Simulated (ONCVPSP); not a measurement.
# Hardness and transferability of assorted potentials

Generated with ld1.x 7.5 (TM, RRKJ, ultrasoft, PAW), atompaw 4.2 or ONCVPSP 4.0.1. The cutoff is in Ry: for ld1.x and atompaw files where the sum of valence levels is converged to 10 mRy in a Bessel basis, for ONCV files where the hardest occupied wave has 1 mHa per electron of residual kinetic energy. The error is the largest all-electron minus pseudo excitation energy over each file’s own test configurations (ionisations up to +4, promotions, holes and added fractions of an electron), all of which were solved. The labels leave out finer settings (local radius, basis sizes, second energies), which also bear on the numbers. Spin-polarised tests are not counted. The rows are a selection from randomly drawn settings: files with unsolved tests, undetermined cutoffs or missed reference levels are left out.

A true bound ghost makes a file unfit for plane-wave use even where its test errors are small: the radial tests pick states by their node count and pass the ghost by.

| element | potential | cutoff (Ry) | largest error (meV) | bound ghosts |
| --- | --- | --- | --- | --- |
| Li | ONCV, PBE, fully relativistic, rc 1.05/0.90/0.85 (spd), local smoothed, core correction no, reference 1s2 2s1, qcut 9.7/9.1/13, projectors 2/2/2 | 90 | +634 | none |
| O | ONCV, PBE, scalar-relativistic, rc 0.65/1.55/1.25 (spd), local smoothed, core correction yes, reference 2s2 2p3.75, qcut 9.3/10.7/8.2, projectors 2/2/2 | 84 | +1818 | none |
| Mn | ONCV, PBE, scalar-relativistic, rc 1.55/1.00/1.75/1.65 (spdf), local smoothed, core correction no, reference 3s2 3p6 3d5 4s2, qcut 8.5/8.3/8.2/7.7, projectors 2/2/1/1 | 57 | -275 | none |
| Tc | ONCV, revPBE, scalar-relativistic, rc 1.50/1.15/1.95 (spd), local smoothed, core correction yes, reference 4s2 4p6 4d5 5s1.5, qcut 7/8/7.3, projectors 2/2/2 | 60 | -4.6 | none |
| Lu | ONCV, PBE, scalar-relativistic, rc 1.90/2.60/3.05/1.00 (spdf), local smoothed, core correction yes, reference 4f14 5s2 5p6 5d1 6s1.75 6p0.25, qcut 4.9/4.8/6.1/19.2, projectors 2/2/2/1 | 290 | +10 | s |
| Hf | ONCV, PBE, scalar-relativistic, rc 1.90/2.25/1.70 (spd), local smoothed, core correction yes, reference 5s2 5p6 5d1, qcut 6/6.1/6.5, projectors 2/3/2 | 26 | -33 | none |
| U | ONCV, PBE, scalar-relativistic, rc 2.70/2.05/3.60/1.85 (spdf), local smoothed, core correction yes, reference 5f3 6s2 6p6 6d1 7s0.5, qcut 3.7/3.7/4.1/9.6, projectors 2/2/3/3 | 68 | -24 | s |

(1) Fill in the row for Cs: ONCV, Wu-Cohen, scalar-relativistic, rc 3.40/1.95/3.15 (spd), local smoothed, core correction no, reference 5s2 5p6 6s1, qcut 2.9/3.6/3.4, projectors 3/2/1.

(2) Fill in the row for Nb: ONCV, PBEsol, scalar-relativistic, rc 1.70/1.60/2.10/1.65 (spdf), local smoothed, core correction yes, reference 4s2 4p6 4d3 5s2, qcut 5.8/9.7/7.4/6.3, projectors 2/3/3/1.

## Answers

(1) cutoff 33 Ry, largest error -259 meV, bound ghosts: none.

(2) cutoff 54 Ry, largest error -209 meV, bound ghosts: none.

Timing: 9 timed runs behind this needed 2.5 to 10 s of wall time each (median 4.6 s), on one thread (processor not recorded).
